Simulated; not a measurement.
Species: C4H10Zn, charge 0, multiplicity 1. SMILES: C[CH2][Zn][CH2]C
Structure (B3LYP-D3(BJ)/def2-TZVP minimum search):
```xyz
15

Zn    -0.3638    -0.1415    -0.0001
C     -0.3895    -0.0641     1.9702
C      0.9475     0.3107     2.6262
H     -0.7266    -1.0380     2.3391
H     -1.1645     0.6496     2.2674
H      0.8731     0.3374     3.7181
H      1.7367    -0.4028     2.3772
H      1.2958     1.2955     2.3057
C     -0.3290    -0.2155    -1.9705
C      0.9102     0.4121    -2.6254
H     -1.2354     0.2746    -2.3399
H     -0.4177    -1.2652    -2.2680
H      0.8742     0.3425    -3.7174
H      1.0095     1.4713    -2.3761
H      1.8322    -0.0785    -2.3044
```

Quantity: vertical ionisation energy (to the doublet state of charge +1; each state is the SCF solution reached for its spin; the UHF <S^2> is 0.88 for the doublet (pure: 0.75)), in eV. Cores are frozen in the correlated levels unless marked. UHF or UKS for open shells. Spin-orbit coupling is left out. The frozen core is the preceding noble-gas configuration, with the filled d and f shells of earlier blocks. No relativistic terms. Basis-set limits of correlation are two-point, X^-3; Hartree-Fock from the larger set. [CCSD(T)-MP2]/basis is that difference in the basis named.

| level | program | vertical ionisation energy (eV) |
|---|---|---|
| SVWN5/def2-TZVPD | unnamed code | … |
| PBE/def2-TZVPD | unnamed code | 8.15 |
| r2SCAN/def2-TZVPD | unnamed code | 8.18 |
| PBE0/def2-TZVPD | unnamed code | 8.32 |
| wB97M-V/def2-TZVPD | unnamed code | 8.61 |
| B2PLYP/def2-TZVPD | unnamed code | … |
| SCS-MP2/def2-SVPD | unnamed code | 8.72 |
| RI-MP2/CBS(def2-TZVPPD,def2-QZVPPD)+[CCSD(T)-MP2]/def2-TZVPPD | unnamed code | … |

Question: Some entries are withheld; supply them.

Answer: 
- SVWN5/def2-TZVPD, vertical ionisation energy (eV): 8.34
- B2PLYP/def2-TZVPD, vertical ionisation energy (eV): 8.43
- RI-MP2/CBS(def2-TZVPPD,def2-QZVPPD)+[CCSD(T)-MP2]/def2-TZVPPD, vertical ionisation energy (eV): 8.70
